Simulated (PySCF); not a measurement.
Screening by computed properties: pick the candidate that meets the target.

Each SMILES stands for a single optimised conformer of the isolated species, non-relativistic unless stated. Electronic properties by PySCF.

Dipoles, sizes and rotational constants follow the conformer. The torsions of the flexible species, by atom-mapped SMILES:
- `[CH3:1][N:2]([CH3:3])[GeH2:4][CH2:5][F:6]`: C1–N2–Ge4–C5 71°, N2–Ge4–C5–F6 -64°
- `[NH2:1][C:2](=[S:3])[N:4]1[N:5]=[CH:6][c:7]2[cH:8][cH:9][cH:10][cH:11][c:12]2[B:13]1[OH:14]`: N1–C2–N4–N5 14°, H–N1–C2–S3 6°, H–N1–C2–S3 170°, H–O14–B13–C12 -1°
- `[SiH3:1][CH2:2][GeH2:3][S:4][GeH2:5][Br:6]`: Si1–C2–Ge3–S4 56°, C2–Ge3–S4–Ge5 47°, Ge3–S4–Ge5–Br6 43°
- `[O:1]=[CH:2][NH:3][CH:4]([GeH3:5])[GeH3:6]`: O1–C2–N3–C4 3°, C2–N3–C4–Ge5 105°
- `[CH3:1][CH:2]([CH3:3])[O:4][c:5]1[cH:6][cH:7][s:8][cH:9]1`: C1–C2–O4–C5 72°, C2–O4–C5–C6 13°
- `[NH2:1][C:2](=[O:3])[CH:4]([GeH3:5])[GeH3:6]`: N1–C2–C4–Ge5 152°, H–N1–C2–O3 -1°, H–N1–C2–O3 -178°

The conformers of `CC(=S)[C@@H]1CCOBO1` aren't listed.

Problem. Wanted: static isotropic polarisability between 100 au and 150 au (CAM-B3LYP/def2-SVPD) and smallest rotational constant below 2 GHz (PBE0-D3(BJ)/def2-SVP), at PBE0-D3(BJ)/def2-SVP geometries. Which candidate meets both?
A. `N#CC1=CC=CC=[S+]1`
B. `O=C(Cl)C`
C. `[SiH3][CH2][GeH2][S][GeH2][Br]`
D. `F[CH2][GeH2][N](C)C`
E. `NC(=S)N1N=Cc2ccccc2B1O`

Solution. C. Computed values:
```
                       species  static isotropic polarisability  smallest rotational constant
                      O=C(Cl)C                          43.3 au                     3.409 GHz
           F[CH2][GeH2][N](C)C                          77.8 au                     1.376 GHz
             N#CC1=CC=CC=[S+]1                          85.9 au                     1.050 GHz
[SiH3][CH2][GeH2][S][GeH2][Br]                         141.2 au                     0.414 GHz
        NC(=S)N1N=Cc2ccccc2B1O                         163.3 au                     0.313 GHz
```

Problem. Wanted: electronic spatial extent ⟨r²⟩ about the centre of nuclear charge below 1000 bohr² (CAM-B3LYP/def2-SVPD) and lowest singlet excitation above 5 eV (TDDFT CAM-B3LYP/def2-SVPD), at PBE0-D3(BJ)/def2-SVP geometries. Which candidate meets both?
A. `OB1N(C(=S)N)N=Cc2ccccc12`
B. `CC(C)OC1=CSC=C1`
C. `C(#N)c1[s+]cccc1`
D. `O=CN[CH]([GeH3])[GeH3]`
E. `C[N](C)[GeH2][CH2]F`

Solution. E. Computed values:
```
                 species  electronic spatial extent ⟨r²⟩ about the centre of nuclear charge  lowest singlet excitation
     C[N](C)[GeH2][CH2]F                                                          967 bohr²                    5.64 eV
        C(#N)c1[s+]cccc1                                                         1019 bohr²                    4.41 eV
  O=CN[CH]([GeH3])[GeH3]                                                         1480 bohr²                    5.80 eV
         CC(C)OC1=CSC=C1                                                         1732 bohr²                    5.19 eV
OB1N(C(=S)N)N=Cc2ccccc12                                                         3307 bohr²                    3.27 eV
```

Problem. Wanted: HOMO energy between -9.4 eV and -7.4 eV (CAM-B3LYP/def2-SVPD) and dipole moment above 1.7 D (CAM-B3LYP/def2-SVPD), at PBE0-D3(BJ)/def2-SVP geometries. Which candidate meets both?
A. `NC(=S)N1N=Cc2ccccc2B1O`
B. `CC(Oc1cscc1)C`
C. `CC(=O)Cl`
D. `[SiH3][CH2][GeH2][S][GeH2][Br]`
E. `C[N](C)[GeH2][CH2]F`
F. `O=CN[CH]([GeH3])[GeH3]`

Solution. F. Computed values:
| species | HOMO energy | dipole moment |
| --- | --- | --- |
| CC(=O)Cl | -10.14 eV | 2.86 D |
| [SiH3][CH2][GeH2][S][GeH2][Br] | -8.72 eV | 1.23 D |
| O=CN[CH]([GeH3])[GeH3] | -8.60 eV | 3.74 D |
| C[N](C)[GeH2][CH2]F | -7.52 eV | 1.46 D |
| CC(Oc1cscc1)C | -7.36 eV | 2.01 D |
| NC(=S)N1N=Cc2ccccc2B1O | -7.15 eV | 6.11 D |

Problem. Wanted: HOMO–LUMO gap between 8.3 eV and 9.5 eV (CAM-B3LYP/def2-SVPD) and vertical ionisation energy below 8.4 eV (ΔSCF CAM-B3LYP/def2-SVPD), at PBE0-D3(BJ)/def2-SVP geometries. Which candidate meets both?
A. `O=CN[CH]([GeH3])[GeH3]`
B. `NC(=O)[CH]([GeH3])[GeH3]`
C. `CC(=S)[C@@H]1CCOBO1`
D. `CC(C)Oc1ccsc1`
E. `C[N](C)[GeH2][CH2]F`

Solution. E. Computed values:
| species | HOMO–LUMO gap | vertical ionisation energy |
| --- | --- | --- |
| CC(=S)[C@@H]1CCOBO1 | 6.85 eV | 8.74 eV |
| CC(C)Oc1ccsc1 | 8.08 eV | 8.02 eV |
| C[N](C)[GeH2][CH2]F | 8.59 eV | 8.14 eV |
| O=CN[CH]([GeH3])[GeH3] | 9.24 eV | 9.22 eV |
| NC(=O)[CH]([GeH3])[GeH3] | 9.73 eV | 9.70 eV |

Wall time of the runs with 7 to 22 atoms in the input: PBE0-D3(BJ)/def2-SVP geometry optimisation (5 runs), 5.2 s to 10 min each; TDDFT CAM-B3LYP/def2-SVPD (9 runs), 4.6 s to 7.2 min each. They ran on one thread of various Arm Neoverse and Intel Xeon processors (where recorded). The times give a sense of scale, and aren't a controlled comparison. Some hosts were shared with other jobs, which can slow a run.
